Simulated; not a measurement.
Q: Ts, 117 electrons, occupied as [Rn] 5f14 6d10 7s1 7p5 7d1 (a chosen configuration; the ground configuration is not known). All-electron calculation, Dirac Kohn-Sham, LDA (Slater exchange, Perdew-Wang correlation), spin-unpolarised, spherical densities, finite nucleus; open shells are shared between the two j in proportion to 2j + 1; Fermi nuclear charge, rms radius 6.13 fm (estimated from 0.836 A^(1/3) + 0.57 fm). Program: a radial shooting solver on a logarithmic mesh with Libxc functionals.

Spin-orbit splittings of the eigenvalues, e(l+1/2) - e(l-1/2), with zeta = 2 splitting/(2l+1) and mean radii in bohr:

shell  occ.  splitting (eV)  zeta (eV)  <r> j=l-1/2  <r> j=l+1/2
2p        6           14010       9340      0.02802      0.04238
3p        6            3414       2276      0.09032       0.1159
3d       10           547.6      219.1      0.09852       0.1053
4p        6           987.6      658.4       0.2061       0.2523
4d       10           151.0      60.38       0.2431       0.2550
4f       14           45.08      12.88       0.2337       0.2392
5p        6           293.4      195.6       0.4188       0.5072
5d       10           40.03      16.01       0.5307       0.5557
5f       14           9.168      2.620       0.6200       0.6345
6p        6           68.75      45.83       0.8665        1.079
6d       10               ?          ?        1.299        1.382
7p        5           8.942      5.961        2.125        2.877
7d        1          0.1360    0.05439        6.632        7.412

Estimate the 6d splitting.

A: 6.393 eV (zeta = 2.557 eV).

Cost: the calculation behind this took 0.19 s of wall time on one thread (processor not recorded).
